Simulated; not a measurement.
Ionisation ladder of lawrencium, from Lr22+ to Lr43+. Each ion is in the ground configuration listed by NIST, and IE = E(next ion) - E(this ion). Calculated with a radial shooting solver on a logarithmic mesh with Libxc functionals: Dirac Kohn-Sham, exchange-only PBE, spin-unpolarised, spherical densities, finite nucleus; open shells fill j = l - 1/2 first; Fermi nuclear charge, rms radius 5.95 fm (estimated from 0.836 A^(1/3) + 0.57 fm).

[
 {"species": "Lr22+", "configuration": "[Hg] 5f1", "E (hartree)": "-37554.0404", "IE, Delta-SCF (eV)": "508.82", "-e(HOMO) (eV)": "482.41", "HOMO": "5f5/2", "IE, NIST (eV)": "510", "kind": "theory", "error (eV)": "-1.2"},
 {"species": "Lr23+", "configuration": "[Xe] 4f14 5d10 5f1 6s1", "E (hartree)": "-37535.3416", "IE, Delta-SCF (eV)": "532.86", "-e(HOMO) (eV)": "509.06", "HOMO": "5f5/2", "IE, NIST (eV)": "540", "kind": "theory", "error (eV)": "-7.1"},
 {"species": "Lr24+", "configuration": "[Xe] 4f14 5d10 5f1", "E (hartree)": "-37515.7595", "IE, Delta-SCF (eV)": "551.92", "-e(HOMO) (eV)": "536.00", "HOMO": "5f5/2", "IE, NIST (eV)": "560", "kind": "theory", "error (eV)": "-8.1"},
 {"species": "Lr25+", "configuration": "[Xe] 4f14 5d10", "E (hartree)": "-37495.4769", "IE, Delta-SCF (eV)": "744.15", "-e(HOMO) (eV)": "726.80", "HOMO": "5d5/2", "IE, NIST (eV)": "745", "kind": "theory", "error (eV)": "-0.8"},
 {"species": "Lr26+", "configuration": "[Xe] 4f14 5d9", "E (hartree)": "-37468.1298", "IE, Delta-SCF (eV)": "779.10", "-e(HOMO) (eV)": "761.56", "HOMO": "5d5/2", "IE, NIST (eV)": "779", "kind": "theory", "error (eV)": "+0.1"},
 {"species": "Lr27+", "configuration": "[Xe] 4f14 5d8", "E (hartree)": "-37439.4983", "IE, Delta-SCF (eV)": "814.43", "-e(HOMO) (eV)": "796.71", "HOMO": "5d5/2", "IE, NIST (eV)": "814", "kind": "theory", "error (eV)": "+0.4"},
 {"species": "Lr28+", "configuration": "[Xe] 4f14 5d7", "E (hartree)": "-37409.5684", "IE, Delta-SCF (eV)": "850.13", "-e(HOMO) (eV)": "832.22", "HOMO": "5d5/2", "IE, NIST (eV)": "852", "kind": "theory", "error (eV)": "-1.9"},
 {"species": "Lr29+", "configuration": "[Xe] 4f14 5d6", "E (hartree)": "-37378.3266", "IE, Delta-SCF (eV)": "886.19", "-e(HOMO) (eV)": "868.10", "HOMO": "5d5/2", "IE, NIST (eV)": "888", "kind": "theory", "error (eV)": "-1.8"},
 {"species": "Lr30+", "configuration": "[Xe] 4f14 5d5", "E (hartree)": "-37345.7596", "IE, Delta-SCF (eV)": "922.61", "-e(HOMO) (eV)": "904.34", "HOMO": "5d5/2", "IE, NIST (eV)": "922", "kind": "theory", "error (eV)": "+0.6"},
 {"species": "Lr31+", "configuration": "[Xe] 4f14 5d4", "E (hartree)": "-37311.8544", "IE, Delta-SCF (eV)": "983.92", "-e(HOMO) (eV)": "965.02", "HOMO": "5d3/2", "IE, NIST (eV)": "985", "kind": "theory", "error (eV)": "-1.1"},
 {"species": "Lr32+", "configuration": "[Xe] 4f14 5d3", "E (hartree)": "-37275.6962", "IE, Delta-SCF (eV)": "1021.9", "-e(HOMO) (eV)": "1002.9", "HOMO": "5d3/2", "IE, NIST (eV)": "1020", "kind": "theory", "error (eV)": "+1.9"},
 {"species": "Lr33+", "configuration": "[Xe] 4f14 5d2", "E (hartree)": "-37238.1404", "IE, Delta-SCF (eV)": "1060.3", "-e(HOMO) (eV)": "1041.1", "HOMO": "5d3/2", "IE, NIST (eV)": "1061", "kind": "theory", "error (eV)": "-0.7"},
 {"species": "Lr34+", "configuration": "[Xe] 4f14 5d1", "E (hartree)": "-37199.1746", "IE, Delta-SCF (eV)": "1099.0", "-e(HOMO) (eV)": "1079.6", "HOMO": "5d3/2", "IE, NIST (eV)": "1098", "kind": "theory", "error (eV)": "+1.0"},
 {"species": "Lr35+", "configuration": "[Xe] 4f14", "E (hartree)": "-37158.7869", "IE, Delta-SCF (eV)": "1275.8", "-e(HOMO) (eV)": "1255.7", "HOMO": "5p3/2", "IE, NIST (eV)": "1280", "kind": "theory", "error (eV)": "-4.2"},
 {"species": "Lr36+", "configuration": "[Kr] 4d10 4f14 5s2 5p5", "E (hartree)": "-37111.9032", "IE, Delta-SCF (eV)": "1316.1", "-e(HOMO) (eV)": "1295.9", "HOMO": "5p3/2", "IE, NIST (eV)": "1320", "kind": "theory", "error (eV)": "-3.9"},
 {"species": "Lr37+", "configuration": "[Kr] 4d10 4f14 5s2 5p4", "E (hartree)": "-37063.5377", "IE, Delta-SCF (eV)": "1356.7", "-e(HOMO) (eV)": "1336.3", "HOMO": "5p3/2", "IE, NIST (eV)": "1360", "kind": "theory", "error (eV)": "-3.3"},
 {"species": "Lr38+", "configuration": "[Kr] 4d10 4f14 5s2 5p3", "E (hartree)": "-37013.6816", "IE, Delta-SCF (eV)": "1397.5", "-e(HOMO) (eV)": "1377.0", "HOMO": "5p3/2", "IE, NIST (eV)": "1410", "kind": "theory", "error (eV)": "-12.5"},
 {"species": "Lr39+", "configuration": "[Kr] 4d10 4f14 5s2 5p2", "E (hartree)": "-36962.3262", "IE, Delta-SCF (eV)": "1596.1", "-e(HOMO) (eV)": "1573.3", "HOMO": "5p1/2", "IE, NIST (eV)": "1570", "kind": "theory", "error (eV)": "+26.1"},
 {"species": "Lr40+", "configuration": "[Kr] 4d10 4f14 5s2 5p1", "E (hartree)": "-36903.6698", "IE, Delta-SCF (eV)": "1641.9", "-e(HOMO) (eV)": "1619.0", "HOMO": "5p1/2", "IE, NIST (eV)": "1620", "kind": "theory", "error (eV)": "+21.9"},
 {"species": "Lr41+", "configuration": "[Kr] 4d10 4f14 5s2", "E (hartree)": "-36843.3307", "IE, Delta-SCF (eV)": "1778.6", "-e(HOMO) (eV)": "1755.3", "HOMO": "5s1/2", "IE, NIST (eV)": "1760", "kind": "theory", "error (eV)": "+18.6"},
 {"species": "Lr42+", "configuration": "[Kr] 4d10 4f14 5s1", "E (hartree)": "-36777.9678", "IE, Delta-SCF (eV)": "1825.5", "-e(HOMO) (eV)": "1802.0", "HOMO": "5s1/2", "IE, NIST (eV)": "1810", "kind": "theory", "error (eV)": "+15.5"},
 {"species": "Lr43+", "configuration": "[Kr] 4d10 4f14", "E (hartree)": "-36710.8829", "IE, Delta-SCF (eV)": "2165.1", "-e(HOMO) (eV)": "2125.8", "HOMO": "4f7/2", "IE, NIST (eV)": "2010", "kind": "theory", "error (eV)": "+155.1"}
]

Reference values: NIST Atomic Spectra Database (exp. = measured, semi-emp. = semi-empirical, theory = theoretical value adopted there). The ionisation energy per charge of the ion left behind rises most, in proportion, at Lr25+ ([Xe] 4f14 5d10), from 22.077 to 28.621 eV. Spin polarisation and multiplet splitting are left out, so open shells lie too high by an amount that depends on their filling.

Beside tabulated values, note that spin-unpolarised runs miss the spin-polarisation part of the exchange energy of open shells.

Timing: 23 timed runs behind this took 0.1 to 0.16 s of wall time each (median 0.13 s), on one thread (processor not recorded).
